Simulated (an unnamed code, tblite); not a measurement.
Removing an electron: C2H3CuF3N⁻ (relaxed from a model of [CuF3(NCMe)]-, whose bonding it doesn't keep). Total charge -1; doublet. Geometry: PBE-D4/def2-SVPD. The unnamed code, gas phase; energy differences of separate SCF runs; the oxidised species is a triplet (the singlet lies 0.55 eV higher at PBE0-D4/def2-TZVPD).

Cartesian coordinates in Å:
```
Cu 0.797 1.819 -0.943
F 2.117 0.529 -0.761
F 1.503 3.415 -1.548
F -1.031 1.958 -0.666
N -1.452 -3.241 0.635
C -0.967 -2.174 0.643
C -0.366 -0.851 0.654
H -0.186 -0.524 1.697
H -1.022 -0.095 0.170
H 0.609 -0.835 0.120
```

The xTB rows come from tblite. In the doublet geometry the species has come apart into loosely held pieces. No other spin state of charge -1 was run. In the triplet geometry the species has come apart into loosely held pieces.

(1) Estimate orbital energies and vertical ionisation energies at: GFN1-xTB; GFN2-xTB; PBE-D4/def2-TZVPD; BLYP-D4/def2-TZVPD; PBE0-D4/def2-TZVPD.

Results:

(1) 
```tsv
level	−HOMO (eV)	vertical IE (eV)	−LUMO (eV)	HOMO–LUMO gap (eV)
GFN1-xTB	–	9.22	–	–
GFN2-xTB	–	10.17	–	–
PBE-D4/def2-TZVPD	1.94	5.46	1.15	0.79
BLYP-D4/def2-TZVPD	1.94	5.43	1.10	0.84
PBE0-D4/def2-TZVPD	4.42	6.63	-0.66	5.08
```

Relaxing the oxidised species (PBE-D4/def2-SVPD) changes its energy by -0.33 eV at PBE-D4/def2-TZVPD, so the adiabatic ionisation energy to this nearest minimum is 5.12 eV. At PBE0-D4/def2-TZVPD it is 6.16 eV.    HOMO and LUMO are the levels of the spin that leaves or enters (xTB has no such levels and no spin-polarisation term). Other spin states of the ions may lie lower, which would lower the ionisation energy or raise the affinity. Raw xTB energy differences between charge states are shifted by several eV; the methods need an empirical correction for them.

Wall time of the runs with 10 atoms in the input: PBE-D4/def2-TZVPD single point in the unnamed code (3 runs), 7 to 8 s each on 4 threads; BLYP-D4/def2-TZVPD single point in the unnamed code (2 runs), 8 to 9 s each on 4 threads; PBE0-D4/def2-TZVPD single point in the unnamed code (2 runs), 51 to 77 s each on 4 threads. They ran on Arm Neoverse V2. Each time covers all that its run computed. The hosts were shared, and the unnamed code was a development build.
